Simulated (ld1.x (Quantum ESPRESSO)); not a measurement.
# Sb (Z = 51): ultrasoft pseudisation with LDA (PZ), fully relativistic reference atom.

Input for ld1.x (Quantum ESPRESSO) 7.5:

```
&input
   title='Sb', zed=51., rel=2, dft='PZ', iswitch=3,
   config='[Kr] 4d10 5s2 5p1', rel_dist='average',
   nld=3, rlderiv=2.20, eminld=-4.0, emaxld=5.0, deld=0.02
 /
 &inputp
   pseudotype=3, tm=.true., lloc=-1, rcloc=1.60,
   nlcc=.true., new_core_ps=.true., rcore=1.95,
   which_augfun='PSQ', rmatch_augfun=2.00,
   file_pseudopw='Sb.UPF', file_wfcaegen='ae.wfc', file_wfcncgen='nc.wfc', file_beta='beta', file_chi='chi', file_wfcusgen='us.wfc'
 /
4
5S  1  0   2.00   0.00  1.80  1.95  0.0
5S  1  0   0.00   1.30  1.80  1.95  0.0
5P  2  1   1.00   0.00  1.75  2.00  0.0
5P  2  1   0.00   2.35  1.75  2.00  0.0
 &test
   configts(1)='5s2 5p1'
 /
```

Command:

```bash
ld1.x < Sb.in > Sb.out
```

The program printed (shortened: banner, matrices, multipoles, cross overlaps and the repeated all-electron block are left out):

```
[... start of the log left out ...]
     --------------------- Generating US pseudopotential ---------------------

      Generating local potential from pseudized AE potential:
      Matching radius rcloc =   1.6000

      Local pseudo, rcloc= 1.597 Estimated cut-off energy=     9.32 Ry

      Computing core charge for nlcc:

       r > 1.95 : true rho core
      Core charge pseudized with two Bessel functions
      Integrated core pseudo-charge :   7.97

     Fully relativistic calculation: |psi|^2

     Wfc 5S LC norm =  0.99989903 SC norm =  0.00009660 missing  0.00000437

     Wfc 5P LC norm =  0.99992582 SC norm =  0.00007361 missing  0.00000057

     Wfc 5P LC norm =  0.99993017 SC norm =  0.00006164 missing  0.00000819
      Wfc-us  5S rcutus= 1.951  Estimated cut-off energy=    11.99 Ry
      Wfc-us  5S rcutus= 1.951  Estimated cut-off energy=    18.95 Ry
      Wfc-us  5P rcutus= 2.000  Estimated cut-off energy=    18.44 Ry
      Wfc-us  5P rcutus= 2.000  Estimated cut-off energy=    18.25 Ry
      Wfc-us  5P rcutus= 2.000  Estimated cut-off energy=    26.99 Ry
      Wfc-us  5P rcutus= 2.000  Estimated cut-off energy=    25.89 Ry

     Q pseudized with Bessel functions
     Expected ecutrho=      93.5141 due to l1=  1   l2=  1

 %%%%%%%%%%%%%%%%%%%%%%%%%%%%%%%%%%%%%%%%%%%%%%%%%%%%%%%%%%%%%%%%%%%%%%%%%%%%%%
     Error in routine chargeps (1):
     negative rho
 %%%%%%%%%%%%%%%%%%%%%%%%%%%%%%%%%%%%%%%%%%%%%%%%%%%%%%%%%%%%%%%%%%%%%%%%%%%%%%

     stopping ...
```

The run stopped because the spherical valence density built from the smooth waves and the augmentation charge turned negative at some radius.

The run took about 0.17 s on one core of a shared server CPU.
